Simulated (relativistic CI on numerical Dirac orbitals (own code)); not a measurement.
**One change at a time: Bk22+**

Base calculation: Dirac-Coulomb-Breit CI, KLI orbitals optimised for each configuration, model QED (radiative potential, 1s self-energy scaled to tabulated hydrogen-like ionisation energies), unscaled Slater integrals.

CI space (outside the closed core [Kr] 4d10 4f14): 5s2.5p6.5d7, 5s2.5p6.5d6.5f, 5s2.5p5.5d8, 5s2.5p6.5d6.6s, 5s2.5p4.5d9, 5s2.5p6.5d6.5g, 5s.5p6.5d8, 5s2.5p6.5d6.6p, 5s2.5p6.5d5.6s2, 5s2.5p6.5d5.5f.6s, 5s2.5p6.5d6.6d, 5p6.5d9, 5s2.5p6.5d5.6p2, 5s2.5p6.5d6.7s, 5s.5p5.5d9, 5s.5p6.5d6.6s2. Levels of other configurations are missing.

The lowest level and the first level of each name with at least 55 % of one term (blank where a level has no safe partner in the second run):

```csv
Level,Base (cm⁻¹),Shift (cm⁻¹)
5s2.5p6.5d7 4F_9/2,0,0
5s2.5p6.5d7 4F_7/2,105784,-105784
5s2.5p6.5d7 4P_5/2,126670,-102831
5s2.5p6.5d7 2H_11/2,140249,-99430
5s2.5p6.5d7 2F_5/2,156640,
5s2.5p6.5d7 2D_3/2,189493,
5s2.5p6.5d7 4F_5/2,227431,
5s2.5p5.5d8 4G°_11/2,1025482,-152686
5s2.5p6.5d6.6s 6D_7/2,1147699,
```

At this charge energies of transitions that change n are usually good to better than 1 %, and those within a shell (Δn = 0) to a few per cent. Terms inside the open d or f shell come out 10 to 20 % too wide with unscaled integrals.

Question: One thing was changed in a second run, which moved the levels as shown. Which?
A. only the first 3 configurations
B. Breit term removed
C. configuration mixing switched off
D. QED terms removed
E. non-relativistic limit

Answer: E. Non-relativistic limit. Without relativity the fine structure collapses and s electrons lose their extra binding.

LS names give the leading component of a level, which can be under half, so a name can repeat, a term be missing and a line seem to break the LS rules.

Of two timed runs behind this, the shorter needed 1.9 s of wall time and the longer 2.5 s, on one thread (processor not recorded).
